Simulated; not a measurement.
Reactions of `C[Se][Zr]([OH])([OH])[OH]`.

Computed with an electronic-structure code on PBE0-D4/def2-TZVP structures; ΔE is electronic, products minus reactants. CCSD(T)/CBS adds triple-zeta CCSD(T) − MP2 to the extrapolated MP2 energy (def2 sets, frozen cores). This one scheme is used for every species. Functionals use def2-TZVPP. Elements past krypton have def2 core potentials. For Br, I, Se, Zr outer-core shells are correlated without core-valence functions, which leaves a few kJ/mol of doubt a bond. Scalar relativity is left out up to krypton. One conformer a species, not always the lowest.

```
                                                                                           reaction  CCSD(T)/CBS(def2) (kJ/mol)
                         `C[Se][Zr]([OH])([OH])[OH]` + CH₄ → `[CH3][Zr]([OH])([OH])[OH]` + `C[SeH]`                         145
          `C[Se][Zr]([OH])([OH])[OH]` + `Cl[SiH2]Br` → `C[Se][SiH2]Cl` + `[OH][Zr]([OH])([OH])[Br]`                         -48
                          `C[Se][Zr]([OH])([OH])[OH]` + HBr → `[OH][Zr]([OH])([OH])[Br]` + `C[SeH]`                         -74
                          `C[Se][Zr]([OH])([OH])[OH]` + HCl → `[OH][Zr]([OH])([OH])[Cl]` + `C[SeH]`                           ?
`C[Se][Zr]([OH])([OH])[OH]` + `[F][Al]([F])[Br]` → `C[Se][Al]([F])[F]` + `[OH][Zr]([OH])([OH])[Br]`                           ?
                            `C[Se][Zr]([OH])([OH])[OH]` + HI → `[OH][Zr]([OH])([OH])[I]` + `C[SeH]`                         -65
                           `C[Se][Zr]([OH])([OH])[OH]` + H–F → `[OH][Zr]([OH])([OH])[F]` + `C[SeH]`                         -75
                        `C[Se][Zr]([OH])([OH])[OH]` + `CBr` → `[OH][Zr]([OH])([OH])[Br]` + `C[Se]C`                         -91
```

(1) Fill in the missing values. (An estimate is asked.)

Largest T1 diagnostic: 0.017, for `[OH][Zr]([OH])([OH])[F]`.

## Answers

(1) Computed: `C[Se][Zr]([OH])([OH])[OH]` + HCl → `[OH][Zr]([OH])([OH])[Cl]` + `C[SeH]`: -69.4 kJ/mol; `C[Se][Zr]([OH])([OH])[OH]` + `[F][Al]([F])[Br]` → `C[Se][Al]([F])[F]` + `[OH][Zr]([OH])([OH])[Br]`: -34.2 kJ/mol.

Wall times of runs on species here (2 to 12 atoms): PBE0-D4/def2-TZVPP single point (18 runs), 0.15 to 7 s each on 2 to 4 threads, plus one NVIDIA H100 GPU for one of the runs; PBE0-D4/def2-TZVP vibrational analysis (18 runs), 1.2 s to 3.1 min each on 2 to 4 threads, plus one NVIDIA H100 GPU for one of the runs. They ran on various AMD EPYC and Arm Neoverse processors (where recorded). Some hosts and some GPUs were shared with other jobs. The program was a development build.
